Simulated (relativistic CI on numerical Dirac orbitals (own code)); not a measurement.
Calculated levels, Pu XLIII

Computed by Dirac-Coulomb-Breit CI, KLI orbitals optimised for each configuration, model QED, unscaled Slater integrals (own radial code, finite nucleus).

Configuration list (outside the closed core [Ar] 3d10 4p6 4d10): 4s²4f⁶, 4s²4f⁵5s, 4s²4f⁵5p, 4s4f⁷, 4s²4f⁵6s. Levels of other configurations are missing.

```tsv
No.	Configuration	Term	J	E (cm⁻¹)	%	Next component (%)
41	4s²4f⁶	³F	4	357277	28	17 ⁷F
42	4s²4f⁶	³F	3	363461	27	22 ⁵F
43	4s²4f⁶	⁵G	2	372465	29	17 ⁵D
44	4s²4f⁶	³H	5	374157	28	17 ⁷F
45	4s²4f⁶	⁵L	10	376065	41	40 ³O
46	4s²4f⁶	³F	4	376324	22	22 ⁵F
47	4s²4f⁶	⁵F	5	380764	25	19 ³G
48	4s²4f⁶	⁵H	6	381697	20	19 ³K
49	4s²4f⁶	³P	1	385060	39	31 ⁵D
50	4s²4f⁶	⁵D	3	385968	35	28 ⁵H
51	4s²4f⁶	³I	7	387027	25	21 ⁵H
52	4s²4f⁶	⁵L	9	387764	43	22 ³N
53	4s²4f⁶	³H	4	387828	29	19 ³F
54	4s²4f⁶	³M	8	390025	27	23 ⁵L
55	4s²4f⁶	⁵D	4	396744	26	20 ⁵I
56	4s²4f⁶	³O	11	397618	65	35 ³N
57	4s²4f⁶	³O	12	402634	54	46 ¹Q
58	4s²4f⁶	⁵H	5	402724	28	22 ⁵G
59	4s²4f⁶	³K	6	405360	24	14 ⁵L
60	4s²4f⁶	³G	5	409095	22	18 ³I
61	4s²4f⁶	⁵I	6	409589	22	20 ⁵G
62	4s²4f⁶	³F	2	409600	27	20 ³D
63	4s²4f⁶	³K	7	410227	34	31 ⁵I
64	4s²4f⁶	⁵P	1	411782	37	27 ⁵F
65	4s²4f⁶	⁵K	9	412664	37	24 ³N
66	4s²4f⁶	⁵G	3	415909	26	20 ³D
67	4s²4f⁶	³H	4	419264	21	18 ⁵G
68	4s²4f⁶	³K	8	421635	44	31 ³M
69	4s²4f⁶	³I	5	423275	25	22 ³H
70	4s²4f⁶	³P	0	423382	47	22 ¹S
```

Energies count from the lowest computed level.

The mean weight of the leading LS term, summed over parents, in these 30 levels is 32 %, and that of the leading jj configuration (from the same eigenvectors) 74 %, so the LS labels are nominal.

At this charge energies of transitions that change n are usually good to better than 1 %, and those within a shell (Δn = 0) to a few per cent.

LS names give the leading component of a level, which can be under half, so a name can repeat, a term be missing and a line seem to break the LS rules.

Cost: the run behind this took 3 s (wall time) on one thread (processor not recorded).
